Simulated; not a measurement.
## Abstraction of F: SnH2F2 + C2H3Sn → SnH2F + C2H3FSn

Species: SnH2F2 `[F][SnH2][F]`, singlet; C2H3Sn `C#[C][SnH2]`, doublet; SnH2F `[F][SnH2]`, doublet; C2H3FSn `C#[C][SnH2][F]`, singlet. A radical takes F: the energy is the difference in strength between two Sn–F bonds in different surroundings.

Shapes, held fixed at every level: PBE0-D4/def2-TZVP. Programs: an electronic-structure code. The zero-point and thermal change to 298 K, harmonic and unscaled (PBE0-D4/def2-TZVP), is -0.2 kJ/mol.

```csv
level,kind,ΔH(298 K) (kJ/mol),less CCSD(T)/def2-TZVPP
HF/def2-SVP,Hartree–Fock,+4.0,-2.6
PBE-D4/def2-TZVPP,GGA,+3.0,-3.6
r2SCAN-D4/def2-TZVPP,meta-GGA,+4.6,-2.0
BHLYP-D4/def2-TZVPP,global hybrid,+2.8,-3.8
r2SCAN0-D4/def2-TZVPP,global hybrid,+5.3,-1.3
MP2/def2-TZVPP,perturbation theory,+1.9,-4.7
CCSD(T)/def2-TZVPP,coupled cluster or CI,+6.6,0.0
```

The highest level, CCSD(T)/def2-TZVPP, gives ΔH(298 K) = +6.6 kJ/mol; the levels span +1.9 to +6.6. The column of differences is taken from that level and isn't an error. No measured value is set beside it here. Open shells run unrestricted unless RO is named. For atoms past krypton def2 sets carry core potentials with scalar relativity. Correlated rows may include outer-core shells of Sn, which these sets cover unevenly.

Timing: 28 timed runs behind this (inputs of 4 to 7 atoms) took 0.85 s to 3.2 min of wall time each (median 5.5 s), on 2 threads (processor not recorded). Among them: PBE-D4/def2-TZVPP single point (4 runs), 0.85 to 4.1 s each; CCSD(T)/def2-TZVPP single point (4 runs), 5.5 s to 2.9 min each. Each time covers all that its run computed. The program was a development build.
